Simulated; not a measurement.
input.yaml

```yaml
crystal:
  periodic: [false, false, false]
  atoms:
    - { symbol: "N", position_ang: [-1.8806, -0.6219, 0.3287] }
    - { symbol: Si, position_ang: [-0.7516, 0.4255, -0.336] }
    - { symbol: O, position_ang: [-1.0448, 0.6314, -1.9562] }
    - { symbol: C, position_ang: [0.7802, -0.5813, -0.2046] }
    - { symbol: Si, position_ang: [1.8016, 0.4867, 0.609] }
    - { symbol: O, position_ang: [1.5262, 0.6992, 2.2531] }
    - { symbol: H, position_ang: [-2.8159, -0.2166, 0.0516] }
    - { symbol: H, position_ang: [-1.8285, -1.468, -0.1447] }
    - { symbol: H, position_ang: [-0.3239, 1.1282, -2.3919] }
    - { symbol: H, position_ang: [1.0737, -0.9357, -1.1478] }
    - { symbol: H, position_ang: [0.5416, -1.535, 0.3498] }
    - { symbol: H, position_ang: [2.1836, 1.7825, -0.0056] }
    - { symbol: H, position_ang: [0.7588, 0.1703, 2.6096] }
basis:
  gaussian: { orbitals: "6-31G" }
hamiltonian:
  xc: pbe0
  dispersion: d4
relax:
  f_tol: 0.02
  max_steps: 50
output:
  orbitals: {}
```

Command:

```bash
$ dft run input.yaml --threads 1 --pin off --max-ram 2048MiB --backend cpu --events-out ev --progress --plain --runs-dir out
```

Hardware: 1 thread of Arm Neoverse V1 (shared host).

Question: Roughly how long does this run take, and how much memory?

Answer: 2.5 min, with a peak of 0.18 GiB, for 23 ionic steps.
